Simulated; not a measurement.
Family: paddlewheels M2(formate)4. Gas-phase values, no solvent. Each species was relaxed from one start; no search for lower structures was made at this level. Multiplicities of some members were assumed. In the def2 sets, heavy atoms carry core potentials.

The HOMO from two functionals at the same geometries (r2SCAN-D4/def2-SVP), both: PBE-D3(BJ)/def2-TZVP and r2SCAN-D4/def2-TZVP.

```tsv
species	r2SCAN-D4/def2-TZVP (eV)
MoMo, multiplicity 1	-4.80
WW, multiplicity 1 (W2(HCO2)4)	-4.35
MoW, multiplicity 1 (MoW(HCO2)4)	-4.54
RhRh, multiplicity 1 (Rh2(HCO2)4)	-5.35
ZnZn, multiplicity 1 (Zn2(HCO2)4)	-7.02
```

### Question
What does PBE-D3(BJ)/def2-TZVP give for each?

### Answer

- MoMo, multiplicity 1: -4.84
- WW, multiplicity 1 (W2(HCO2)4): -4.44
- MoW, multiplicity 1 (MoW(HCO2)4): -4.62
- RhRh, multiplicity 1 (Rh2(HCO2)4): -5.05
- ZnZn, multiplicity 1 (Zn2(HCO2)4): -6.71
Over these rows, drawn at random from the members with no instability flagged (it was tested for open shells, ions and some series alone), PBE minus r2SCAN-D4: mean +0.08 eV, from -0.09 eV to +0.31 eV.
